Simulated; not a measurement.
Relaxation of Al(OMe2)H3 (C₂H₉AlO) with RKS PBE0-D4/def2-SVP.

```sh
$ dft run in.yaml --threads 4 --pin off --events-out ev --progress --plain --max-ram 3916MiB
```

```yaml
crystal:
  periodic: [false, false, false]
  atoms:
    - {symbol: Al, position_ang: [0.229540, -0.382830, -1.761260]}
    - {symbol: O, position_ang: [0.017610, -0.046070, 0.092440]}
    - {symbol: C, position_ang: [-1.115520, -0.438210, 0.835250]}
    - {symbol: C, position_ang: [0.904810, 0.784890, 0.806880]}
    - {symbol: H, position_ang: [-1.720560, -1.049670, 0.166600]}
    - {symbol: H, position_ang: [-1.690700, 0.434300, 1.156360]}
    - {symbol: H, position_ang: [-0.818480, -1.025340, 1.709790]}
    - {symbol: H, position_ang: [0.406630, 1.706550, 1.120630]}
    - {symbol: H, position_ang: [1.298400, 0.263650, 1.684220]}
    - {symbol: H, position_ang: [1.719240, 1.022270, 0.122280]}
    - {symbol: H, position_ang: [1.806400, -0.427060, -1.776850]}
    - {symbol: H, position_ang: [-0.467580, 0.899280, -2.355780]}
    - {symbol: H, position_ang: [-0.569800, -1.741760, -1.800550]}
basis:
  gaussian: {orbitals: def2-SVP}
hamiltonian: {xc: pbe0, dispersion: d4}
scf: {omitted_lower_state_checks: [starts]}
output: {orbitals: {seedname: orbitals}}
relax: {f_tol: 0.02, max_steps: 100}
```

Hardware: 4 threads of Arm Neoverse N1 on a shared host. Wall time 28 s.

Positions (Å) and forces (eV/Å) at steps 1, 2, 3, 4, 5, 7, 8, 9, 10, 11 of 11:

```xyz
13
step=1 energy=-10850.8821 eV
Al    0.230   -0.383   -1.761    0.059   -0.134   -0.578
O     0.018   -0.046    0.092   -0.073    0.128    1.124
C    -1.116   -0.438    0.835   -0.218   -0.163   -0.175
C     0.905    0.785    0.807    0.241    0.156   -0.155
H    -1.721   -1.050    0.167   -0.198   -0.202   -0.065
H    -1.691    0.434    1.156   -0.106    0.280    0.056
H    -0.818   -1.025    1.710    0.127   -0.134    0.166
H     0.407    1.707    1.121   -0.186    0.218    0.047
H     1.298    0.264    1.684    0.075   -0.185    0.185
H     1.719    1.022    0.122    0.256    0.082   -0.057
H     1.806   -0.427   -1.777    0.400   -0.014   -0.123
H    -0.468    0.899   -2.356   -0.171    0.320   -0.290
H    -0.570   -1.742   -1.801   -0.206   -0.351   -0.135
13
step=2 energy=-10850.9534 eV
Al    0.226   -0.382   -1.766    0.060   -0.112   -0.692
O     0.023   -0.051    0.127   -0.013    0.041    0.455
C    -1.124   -0.442    0.859   -0.110   -0.052    0.011
C     0.913    0.793    0.834    0.098    0.083    0.022
H    -1.728   -1.075    0.201   -0.025   -0.044   -0.026
H    -1.702    0.444    1.162   -0.033    0.060    0.003
H    -0.823   -1.013    1.749    0.027   -0.026    0.043
H     0.403    1.722    1.130   -0.038    0.053    0.000
H     1.292    0.275    1.726    0.011   -0.040    0.047
H     1.747    1.023    0.162    0.046    0.001   -0.026
H     1.826   -0.431   -1.859    0.039    0.006    0.059
H    -0.468    0.898   -2.440   -0.034    0.058    0.043
H    -0.584   -1.761   -1.884   -0.029   -0.027    0.062
13
step=3 energy=-10850.9730 eV
Al    0.224   -0.381   -1.796    0.020   -0.037   -0.309
O     0.030   -0.059    0.135    0.002    0.010    0.227
C    -1.126   -0.446    0.861    0.005    0.015    0.010
C     0.919    0.794    0.839   -0.015    0.000    0.015
H    -1.720   -1.097    0.207    0.021    0.007    0.000
H    -1.712    0.443    1.145   -0.007   -0.014   -0.006
H    -0.828   -1.003    1.764   -0.008    0.013   -0.001
H     0.408    1.731    1.116    0.014   -0.001   -0.005
H     1.285    0.283    1.744   -0.009    0.013   -0.001
H     1.763    1.009    0.172   -0.016   -0.015    0.000
H     1.831   -0.426   -1.863   -0.034    0.002    0.011
H    -0.480    0.916   -2.440    0.013   -0.025    0.044
H    -0.595   -1.762   -1.885    0.016    0.031    0.017
13
step=4 energy=-10850.9797 eV
Al    0.222   -0.379   -1.822   -0.007    0.010   -0.008
O     0.039   -0.072    0.147    0.008   -0.007    0.057
C    -1.124   -0.449    0.867    0.040    0.015   -0.027
C     0.921    0.791    0.847   -0.033   -0.033   -0.027
H    -1.702   -1.119    0.218    0.005    0.010    0.016
H    -1.722    0.441    1.122    0.002   -0.023   -0.007
H    -0.834   -0.984    1.787   -0.013    0.021   -0.013
H     0.413    1.738    1.096    0.019   -0.011   -0.005
H     1.271    0.298    1.769   -0.013    0.021   -0.013
H     1.776    0.984    0.187   -0.009    0.000    0.016
H     1.826   -0.421   -1.884   -0.005   -0.001   -0.006
H    -0.488    0.926   -2.433    0.002   -0.006    0.021
H    -0.600   -1.755   -1.900    0.004    0.004   -0.003
13
step=5 energy=-10850.9716 eV rejected
Al    0.222   -0.378   -1.822    0.004    0.004   -0.005
O     0.056   -0.089    0.151   -0.407    0.087   -0.226
C    -1.122   -0.446    0.862    0.242    0.012    0.107
C     0.918    0.790    0.843    0.041   -0.055    0.190
H    -1.695   -1.131    0.230   -0.020   -0.072   -0.072
H    -1.733    0.438    1.111    0.093    0.035   -0.091
H    -0.816   -0.955    1.788   -0.126   -0.069    0.097
H     0.421    1.745    1.085   -0.064   -0.051   -0.078
H     1.238    0.294    1.771    0.133    0.084    0.111
H     1.782    0.970    0.198    0.109    0.016   -0.045
H     1.825   -0.418   -1.897   -0.006    0.001   -0.006
H    -0.494    0.934   -2.413   -0.004    0.002    0.017
H    -0.600   -1.754   -1.907    0.004    0.006   -0.001
13
step=7 energy=-10850.9842 eV
Al    0.216   -0.369   -1.821    0.000   -0.002    0.015
O     0.063   -0.110    0.160    0.006   -0.028    0.001
C    -1.117   -0.456    0.866   -0.002    0.010   -0.030
C     0.925    0.780    0.847    0.002    0.012   -0.026
H    -1.676   -1.160    0.237    0.003   -0.004    0.000
H    -1.726    0.441    1.060   -0.009    0.012   -0.008
H    -0.850   -0.940    1.818    0.004   -0.014    0.027
H     0.418    1.740    1.037   -0.007    0.013   -0.008
H     1.241    0.330    1.800    0.009   -0.010    0.026
H     1.802    0.941    0.208    0.002   -0.005    0.001
H     1.817   -0.407   -1.916    0.003    0.006   -0.002
H    -0.509    0.954   -2.370   -0.007    0.009    0.006
H    -0.604   -1.744   -1.924   -0.005    0.001   -0.002
13
step=8 energy=-10850.9819 eV rejected
Al    0.200   -0.344   -1.810   -0.009    0.027    0.010
O     0.121   -0.205    0.189   -0.079    0.105    0.139
C    -1.102   -0.475    0.860   -0.142    0.009    0.127
C     0.940    0.754    0.843    0.080    0.138    0.127
H    -1.619   -1.251    0.274    0.038    0.101    0.106
H    -1.732    0.440    0.914    0.189   -0.254   -0.025
H    -0.893   -0.849    1.884   -0.049    0.103   -0.295
H     0.427    1.739    0.895    0.134   -0.279   -0.024
H     1.183    0.402    1.868   -0.069    0.088   -0.289
H     1.863    0.841    0.248   -0.116    0.012    0.111
H     1.797   -0.352   -1.961   -0.017   -0.014   -0.014
H    -0.557    1.011   -2.244    0.020   -0.037    0.041
H    -0.628   -1.710   -1.962    0.020    0.000   -0.013
13
step=9 energy=-10850.9858 eV
Al    0.212   -0.363   -1.818   -0.012    0.020    0.070
O     0.082   -0.141    0.165   -0.001   -0.002    0.050
C    -1.113   -0.462    0.859    0.016    0.004   -0.015
C     0.931    0.771    0.841   -0.008   -0.011   -0.011
H    -1.660   -1.185    0.242   -0.001   -0.006   -0.004
H    -1.725    0.441    1.011   -0.011    0.015   -0.008
H    -0.865   -0.914    1.831    0.000   -0.008    0.020
H     0.421    1.737    0.989   -0.009    0.017   -0.008
H     1.226    0.351    1.815    0.007   -0.005    0.020
H     1.820    0.911    0.215    0.008   -0.003   -0.005
H     1.813   -0.384   -1.915   -0.003   -0.013   -0.042
H    -0.528    0.973   -2.315    0.000   -0.001   -0.024
H    -0.614   -1.735   -1.920    0.014   -0.006   -0.042
13
step=10 energy=-10850.9869 eV
Al    0.202   -0.349   -1.798    0.024   -0.032   -0.134
O     0.115   -0.195    0.194   -0.044    0.072    0.041
C    -1.107   -0.469    0.863   -0.028   -0.011    0.067
C     0.939    0.759    0.848    0.028    0.021    0.068
H    -1.633   -1.226    0.267   -0.005    0.016    0.031
H    -1.724    0.446    0.938    0.068   -0.085   -0.018
H    -0.898   -0.865    1.872   -0.021    0.047   -0.114
H     0.423    1.735    0.919    0.044   -0.099   -0.018
H     1.198    0.396    1.858   -0.032    0.039   -0.112
H     1.850    0.861    0.244   -0.018    0.010    0.033
H     1.798   -0.365   -1.976   -0.023    0.011    0.045
H    -0.555    0.996   -2.255    0.004   -0.010    0.067
H    -0.608   -1.724   -1.974    0.001    0.020    0.044
13
step=11 energy=-10850.9902 eV
Al    0.201   -0.348   -1.804   -0.003    0.006    0.006
O     0.118   -0.200    0.193    0.006   -0.011   -0.018
C    -1.107   -0.470    0.857    0.007    0.010    0.005
C     0.942    0.755    0.843   -0.011   -0.002    0.005
H    -1.628   -1.239    0.273    0.005    0.003    0.000
H    -1.725    0.441    0.913   -0.003   -0.004   -0.001
H    -0.901   -0.848    1.871   -0.003    0.001    0.001
H     0.433    1.732    0.896    0.006    0.000   -0.001
H     1.185    0.402    1.858    0.000    0.002    0.001
H     1.861    0.846    0.251   -0.004   -0.003    0.000
H     1.796   -0.352   -1.971    0.000    0.003    0.001
H    -0.569    1.003   -2.212    0.002   -0.005    0.002
H    -0.608   -1.723   -1.968   -0.001    0.001    0.001
```
